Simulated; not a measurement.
`[SiH3]CC1C[SiH2]1` → `C[SiH]1C[SiH2]C1`  (isomerisation)

Calculated with an electronic-structure code (gas phase, PBE0-D4/def2-TZVP geometries, no zero-point term in ΔE). CBS: MP2 limit from def2 TZ/QZ plus the TZ coupled-cluster correction, frozen cores. DFT in def2-TZVPP. B3LYP here is the variant with VWN-RPA as its local correlation; programs differ in this. Each species was taken in one conformer, which may not be the lowest.

Is it downhill or uphill in electronic energy at CCSD(T)/CBS, and by how much? (An estimate is asked.)

Computed: Downhill: ΔE = -193.6 kJ/mol.

What do these levels give: PBE-D4, r2SCAN-D4, PBE0-D4, B3LYP-D4, ωB97X-V, ωB97M-V, B2PLYP, r2SCAN, SCS-MP2/def2-TZVPP, HF/CBS(def2), MP2/CBS(def2), CCSD/CBS(def2)? (Estimate.)

The calculation gave: PBE-D4 -186.8, r2SCAN-D4 -195.5, PBE0-D4 -195.0, B3LYP-D4 -187.5, ωB97X-V -191.5, ωB97M-V -196.4, B2PLYP -189.5, r2SCAN -195.4, SCS-MP2/def2-TZVPP -188.4, HF/CBS(def2) -192.6, MP2/CBS(def2) -198.3, CCSD/CBS(def2) -194.9 kJ/mol.

Largest T1 diagnostic among the species: 0.011.

From PBE to PBE0 (25 % exact exchange), in def2-TZVPP and without D4, ΔE moves by −8.4 kJ/mol.

Wall-clock times of runs on species here (15 atoms): PBE-D4/def2-TZVPP single point (2 runs), 3 to 4.6 s each; CCSD(T)/def2-TZVPP single point (2 runs), 9.5 to 22 min each. They ran on 4 threads of AMD EPYC 7B13 or Arm Neoverse V1. The hosts were shared with other jobs. The program was a development build.
